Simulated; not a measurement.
W2(Me)6 (C6H18W2). The state is a triplet with charge 0. Geometry r2SCAN-D4/def2-SVP, that of the neutral singlet; atoms count from 1.

Cartesian coordinates in Å:
```
W -0.268 -1.107 0.178
C -1.628 -1.536 -1.376
C 1.591 -2.091 0.023
C -1.109 -1.102 2.112
W 0.268 1.107 -0.178
C 2.323 1.043 -0.647
C -0.189 2.023 1.666
C -0.988 1.664 -1.778
H -2.086 -2.532 -1.211
H -1.011 -1.594 -2.297
H -2.426 -0.801 -1.575
H 2.135 -1.836 0.957
H 2.252 -1.810 -0.815
H 1.436 -3.189 0.010
H -0.588 -0.526 2.896
H -1.253 -2.144 2.463
H -2.112 -0.642 1.991
H 2.736 2.072 -0.676
H 2.375 0.627 -1.676
H 2.973 0.411 -0.017
H -1.146 1.756 2.147
H -0.129 3.125 1.565
H 0.616 1.701 2.360
H -1.069 0.969 -2.632
H -2.003 1.746 -1.336
H -0.699 2.667 -2.152
```

In the def2 sets W takes a core potential; there is no spin–orbit coupling. At PBE0-D4/def2-TZVP a singlet of charge 0 lies 2.31 eV below the triplet at the same geometry.

(1) Estimate the Mulliken populations from the PBE0/def2-TZVP orbitals of the program.

(2) Where does the spin sit?

(3) And the Mayer bond orders between bonded heavy atoms (over 0.3)?

## Answers

(1) 
| atom | charge (e) | spin (α − β) | d electrons |
| --- | --- | --- | --- |
| W1 | 0.75 | 1.04 | 4.30 |
| C2 | -0.72 | -0.05 | – |
| C3 | -0.70 | -0.04 | – |
| C4 | -0.70 | -0.04 | – |
| W5 | 0.75 | 1.04 | 4.30 |
| C6 | -0.70 | -0.04 | – |
| C7 | -0.70 | -0.04 | – |
| C8 | -0.72 | -0.05 | – |
| H9 | 0.15 | 0.02 | – |
| H10 | 0.16 | 0.00 | – |
| H11 | 0.16 | 0.01 | – |
| H12 | 0.15 | 0.01 | – |
| H13 | 0.15 | 0.02 | – |
| H14 | 0.14 | 0.00 | – |
| H15 | 0.16 | 0.00 | – |
| H16 | 0.14 | 0.01 | – |
| H17 | 0.15 | 0.02 | – |
| H18 | 0.14 | 0.01 | – |
| H19 | 0.15 | 0.02 | – |
| H20 | 0.16 | 0.00 | – |
| H21 | 0.15 | 0.02 | – |
| H22 | 0.14 | 0.00 | – |
| H23 | 0.15 | 0.01 | – |
| H24 | 0.16 | 0.01 | – |
| H25 | 0.16 | 0.00 | – |
| H26 | 0.15 | 0.02 | – |
Mulliken values and Mayer orders depend strongly on the basis.

(2) Summed by element: W 2.08, C -0.26, H 0.18, of 2 unpaired in all. Largest on single atoms: W5 1.04, W1 1.04, C8 -0.05.

(3) W1–C2 0.95 (2.11 Å); W1–C3 0.95 (2.11 Å); W1–C4 0.95 (2.11 Å); W1–W5 2.08 (2.31 Å); W5–C6 0.95 (2.11 Å); W5–C7 0.95 (2.11 Å); W5–C8 0.95 (2.11 Å).
